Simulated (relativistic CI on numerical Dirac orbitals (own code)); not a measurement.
## Radial parameters of Db3+

Method of calculation: Dirac-Coulomb-Breit CI, KLI orbitals optimised for each configuration, model QED (radiative potential, 1s self-energy scaled to tabulated hydrogen-like ionisation energies), valence Slater integrals scaled by 0.85, P86 correlation energy added to each configuration (own radial code, finite nucleus).

Slater integrals F^k, G^k are unscaled and averaged over j, outside the closed core [Rn]; ζ comes from projecting the Hamiltonian with its Breit term on Σ l·s of the shell.

- 5f14.6d2: F^2(6d,6d) = 51326, F^4(6d,6d) = 34285, ζ(6d) = 3684.7 cm⁻¹; <r>(6d) = 2.066, <r^2>(6d) = 4.87 (bohr units).
- 5f14.6d.7p: ζ(6d) = 4336.3, F^2(6d,7p) = 27904, G^1(6d,7p) = 16517, G^3(6d,7p) = 12732, ζ(7p) = 16326 cm⁻¹; <r>(6d) = 2.028, <r^2>(6d) = 4.698, <r>(7p) = 3.377, <r^2>(7p) = 12.71 (bohr units).
- 5f14.7s.7p: G^1(7s,7p) = 37111, ζ(7p) = 18355 cm⁻¹; <r>(7s) = 2.616, <r^2>(7s) = 7.6, <r>(7p) = 3.31, <r^2>(7p) = 12.2 (bohr units).

(1) Give the Racah parameters of the d shell in 5f14.6d2.

In this model ζ of a weakly bound d, f or g electron outside closed shells comes out too small, for d by up to a factor of two or three and at times with the wrong sign; that of an outer p electron is too small as well.

Correlation outside the listed configurations is missing or only estimated: errors of thousands of cm⁻¹ between configurations and terms are usual at this charge. Rates and lifetimes follow the computed energies and can be off by large factors. The fine structure of a lone outer electron comes out too small, for d and f at times inverted, and misplaced configurations move strength between like terms.

Averages of the first 10 configurations, taken without configuration mixing, which lowers the lowest level and can move excited configurations by several eV; other configurations of the list can lie among them:

```tsv
Configuration	Parity	States	Average energy above the lowest level (eV)
5f14.6d2	even	45	1.9
5f14.7s2	even	1	2.5
5f14.6d.7p	odd	60	10.4
5f14.7s.7p	odd	12	10.7
5f14.6d.6f	odd	140	20.3
5f14.6d.8s	even	20	17.8
5f14.6d.7d	even	100	18.8
5f14.7s.8s	even	4	18.9
5f14.6f2	even	91	41.5
5f14.6d.8p	odd	60	21.1
```

Results:

(1) B = F²/49 − 5F⁴/441 = 659 cm⁻¹ and C = 35F⁴/441 = 2721 cm⁻¹; values fitted to spectra at such low charge are typically 15 to 30 % smaller.

The run behind this took 2.6 s (wall time) on one thread (processor not recorded).
